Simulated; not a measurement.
A set of 12 reactions (carbene extrusion), with CCSD(T)/CBS values in kJ/mol:

```json
{"reaction": "`CC(C)C(C)C` → `CCC(C)C` + `[CH2]` (triplet)", "ΔE": "436.6"}
{"reaction": "`CO[SiH2]S` → `[CH2]` (triplet) + `O[SiH2]S`", "ΔE": "372.9"}
{"reaction": "`CC(C)CC(C)(C)C` → `CC(C)C(C)(C)C` + `[CH2]` (triplet)", "ΔE": "433.2"}
{"reaction": "`C/C=C(/C)F` → `C=C(C)F` + `[CH2]` (triplet)", "ΔE": "443.4"}
{"reaction": "`[CH3][AlH][C](=N)O` → `[CH2]` (triplet) + `N=[C](O)[AlH2]`", "ΔE": "482.3"}
{"reaction": "`C[S][Zn][NH2]` → `[CH2]` (triplet) + `[NH2][Zn][SH]`", "ΔE": "408.5"}
{"reaction": "`COC1=NC1` → `[CH2]` (triplet) + `OC1=NC1`", "ΔE": "396.7"}
{"reaction": "`CC1=NCS1` → `C1=NCS1` + `[CH2]` (triplet)", "ΔE": "469.0"}
{"reaction": "`[GaH2][CH2][GeH3]` → `[CH2]` (triplet) + `[GaH2][GeH3]`", "ΔE": "431.2"}
{"reaction": "`C[Se][SiH2]O` → `[CH2]` (triplet) + `O[SiH2][SeH]`", "ΔE": "426.0"}
{"reaction": "`CN([SiH3])[AsH2]` → `[CH2]` (triplet) + `[SiH3]N[AsH2]`", "ΔE": "395.1"}
{"reaction": "`CC(F)(F)CCl` → `F[C]F` + `CCCl`", "ΔE": "270.5"}
```

Isolated molecules relaxed with PBE0-D4/def2-TZVP; ΔE leaves out vibrations. CCSD(T)/CBS adds triple-zeta CCSD(T) − MP2 to the extrapolated MP2 energy (def2 sets, frozen cores). This one scheme is used for every species. Functionals use def2-TZVPP. B3LYP here is the variant with VWN-RPA as its local correlation; programs differ in this. Triplets are unrestricted, without spin–orbit coupling. For As, Ga, Ge, Se outer-core shells are correlated without core-valence functions, which leaves a few kJ/mol of doubt a bond. Scalar relativity is left out up to krypton. Each species was taken in one conformer, which may not be the lowest.

Task: Give the mean, mean absolute and largest difference (level minus CCSD(T)/CBS, kJ/mol) for: r2SCAN-D4, PBE0-D4, B3LYP-D4, ωB97X-V, ωB97M-V, PBE, r2SCAN, MP2/def2-TZVPP, CCSD(T)/def2-TZVPP, HF/def2-QZVPP, MP2/def2-QZVPP, HF/CBS(def2), MP2/CBS(def2), CCSD/CBS(def2). (Best estimate.)

Result: The calculation gave: 
| level | mean | mean absolute | largest |
| --- | --- | --- | --- |
| r2SCAN-D4 | -20.0 | 22.0 | -32.0 |
| PBE0-D4 | -2.0 | 4.4 | -15.1 |
| B3LYP-D4 | -7.3 | 7.3 | -19.7 |
| ωB97X-V | 9.7 | 9.7 | 16.1 |
| ωB97M-V | 1.2 | 2.8 | -5.0 |
| PBE | -1.9 | 3.9 | -15.6 |
| r2SCAN | -21.9 | 23.5 | -33.9 |
| MP2/def2-TZVPP | 3.3 | 3.6 | 13.1 |
| CCSD(T)/def2-TZVPP | -10.8 | 10.8 | -13.6 |
| HF/def2-QZVPP | -139.5 | 139.5 | -157.9 |
| MP2/def2-QZVPP | 9.5 | 9.5 | 16.4 |
| HF/CBS(def2) | -139.5 | 139.5 | -157.9 |
| MP2/CBS(def2) | 14.1 | 14.1 | 19.9 |
| CCSD/CBS(def2) | -10.8 | 10.8 | -12.9 |

The largest T1 diagnostic in the set is 0.017, for `F[C]F` (customary mark 0.02).

CCSD(T)/CBS is a level of theory with its own doubt, and the functionals carry their triple-zeta basis error, so these figures describe this set and don't rank the functionals.

Wall-clock times of runs on species here (3 to 26 atoms): PBE0-D4/def2-TZVPP single point (26 runs), 0.5 to 21 s each on 2 to 6 threads, plus one NVIDIA H100 GPU for 4 of the runs; wB97X-V/def2-TZVPP single point (26 runs), 0.96 to 19 s each on 2 to 6 threads, plus one NVIDIA H100 GPU for 4 of the runs; MP2/def2-QZVPP single point (21 runs), 5.5 to 30 s each on 2 to 6 threads, plus one NVIDIA H100 GPU for 4 of the runs; PBE0-D4/def2-TZVP vibrational analysis (18 runs), 1.9 s to 3.2 min each on 2 to 4 threads, plus one NVIDIA H100 GPU for one of the runs. They ran on various AMD EPYC, Arm Neoverse and Intel Xeon processors (where recorded). Some hosts and some GPUs were shared, and the program was a development build.
